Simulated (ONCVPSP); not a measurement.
rubidium: ONCV pseudisation with PBE, scalar-relativistic reference atom.

Input for ONCVPSP 4.0.1:

```
# ATOM AND REFERENCE CONFIGURATION
# atsym  z   nc   nv     iexc    psfile
  Rb 37.00    8    2        4      upf
#
#   n    l    f
    1    0    2.00
    2    0    2.00
    2    1    6.00
    3    0    2.00
    3    1    6.00
    3    2   10.00
    4    0    2.00
    4    1    6.00
    5    0    0.50
    5    1    0.50
#
# PSEUDOPOTENTIAL AND OPTIMIZATION
# lmax
    2
#
#   l,   rc,      ep,       ncon, nbas, qcut
    0    3.75    0.00    4    7    1.50
    1    3.60    0.00    4    8    2.50
    2    4.10    0.43    4    7    2.60
#
# LOCAL POTENTIAL
# lloc, lpopt,  rc(5),   dvloc0
    4    3    3.00    0.00
#
# VANDERBILT-KLEINMAN-BYLANDER PROJECTORs
# l, nproj, debl
    0    1    0.70
    1    3    2.80
    2    1    2.50
#
# MODEL CORE CHARGE
# icmod, fcfact, rcfact
    2    0.20    1.20
#
# LOG DERIVATIVE ANALYSIS
# epsh1, epsh2, depsh
   -2.00    5.00    0.02
#
# OUTPUT GRID
# rlmax, drl
    6.00    0.01
#
# TEST CONFIGURATIONS
# ncnf
    3
# nvcnf
#   n    l    f
    2
    5    0    1.00
    5    1    0.00
#
    2
    5    0    0.50
    5    1    0.00
#
    2
    5    0    0.00
    5    1    1.00
#
```

Command:

```bash
oncvpsp.x < Rb.dat > Rb.out
```

Resulting log (shortened: citation, most of the input echo, consistency checks and plot data are left out):

```
[... start of the log left out ...]
    Energy error per electron        Cutoff
         Ha          eV             Ha
         0.01000     0.27211        6.34
         0.00100     0.02721       10.28
         0.00010     0.00272       16.82
         0.00001     0.00027       26.39

Calculating optimized projector #   3

 for l=   1

    Fraction of norm inside rc  0.174810
    Optimizing pswf for qcut=   2.50 a_B^-1,  ecut=   3.13 Ha
    Residual kinetic energy error=  1.24D+00 Ha

    Energy error per electron        Cutoff
         Ha          eV             Ha
         0.01000     0.27211       11.23
         0.00100     0.02721       22.83
         0.00010     0.00272       28.60
         0.00001     0.00027       43.71

   Wellstate for l =  2  n =  6
     eigenvalue =   0.4300
     asymptotic potential =   0.9300
     half-point radius = 10.1680

Calculating optimized projector #   1

 for l=   2

    Fraction of norm inside rc  0.202974
    Optimizing pswf for qcut=   2.60 a_B^-1,  ecut=   3.38 Ha
    Residual kinetic energy error=  1.75D-03 Ha
 ERROR pspot:  first pseudo wave function has node,          program will stop
 ERROR pspot: try changing psp parameters for this l
```

The run stopped because the optimised pseudo-wave of the first projector has a node, so the radial equation cannot be inverted for a potential.

The run took about 1.7 s on one core of a shared server CPU.
